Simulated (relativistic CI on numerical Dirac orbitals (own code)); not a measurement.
Input to a radial Dirac CI calculation:

```
atom Pu  Z=94  charge=61  electrons=33
nucleus A=244  rms_radius_fm=5.8948
hamiltonian dirac-coulomb  breit=on  qed=on  c_scale=0.4
orbitals kli  potential=per-configuration
slater_scale 1
correlation none
mixing on
grid step=0.0125 r_max=2.4
scf mixing=0.4 start=green max_iterations=90 tolerance=2e-08 node_fill=0.05
configurations
  [Ar] 3d10 4s2 4p3
  [Ar] 3d10 4s 4p4
  [Ar] 3d10 4s2 4p2 4d
  [Ar] 3d10 4p5
  [Ar] 3d10 4s2 4p 4d2
end
```

How did the run end?

The self-consistent field of one configuration failed: SCF of 1s2 2s2 2p6 3s2 3p6 3d10 4s2 4p3 stopped: an orbital could not be found.
